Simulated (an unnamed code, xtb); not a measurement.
## Isomers of C4H9Ag in order of energy

4 gas-phase structures of C4H9Ag, found in a search over its isomers (lower ones may exist). Each was relaxed with GFN2-xTB; where two conformers were screened, the lower at r2SCAN-D4/def2-SVP is listed:

A. `CC(C)[CH2][Ag]`, a singlet
B. `CCC[CH2][Ag]`, a singlet
C. `CC[C@H](C)[Ag]`, a singlet
D. `C[C](C)(C)[Ag]`, a singlet

Question: Which do you expect lowest at r2SCAN-D4/def2-SVP, and how would the others follow?

Answer: Calculated order at r2SCAN-D4/def2-SVP: A (0.0), B (9.7), D (12.3), C (13.4) kJ/mol. Less than 1 kcal/mol parts B and D; D and C, so the order within those pairs means little.

Energies above the lowest of each column, in kJ/mol; the last columns are at PBE0-D3(BJ)/def2-SVP geometries (a dash: not run or not comparable):

```tsv
structure	GFN2-xTB	HF/STO-3G	r2SCAN-D4/def2-SVP	PBE0-D3(BJ)/def2-SVP	CCSD(T)/def2-SVP + ΔMP2/def2-TZVPP
A	0.0	2.3	0.0	0.0	0.0
B	12.0	0.0	9.7	8.7	12.7
D	23.4	25.0	12.3	13.2	–
C	22.5	17.9	13.4	12.4	–
```

CCSD(T)/def2-SVP + ΔMP2/def2-TZVPP puts A lowest of those it was run on; HF/STO-3G picks B. Flexible structures stand in one conformer each, not always the lowest. Frequencies (PBE0-D3(BJ)/def2-SVP) were run for A, B alone. Atoms past krypton carry core potentials in the def2 sets, without spin–orbit terms. ΔMP2 is the change of the MP2 energy from the smaller to the larger basis.

Over these structures GFN2-xTB departs from r2SCAN-D4/def2-SVP by 4.5 kJ/mol on average once a common shift is removed. The r2SCAN-D4/def2-SVP energy: about 4.8 s on a shared host (unnamed code).

Hardware for the timed runs behind this: 2 threads of Intel Xeon at 2.5 GHz (Skylake/Cascade Lake). The machines were shared with other jobs.
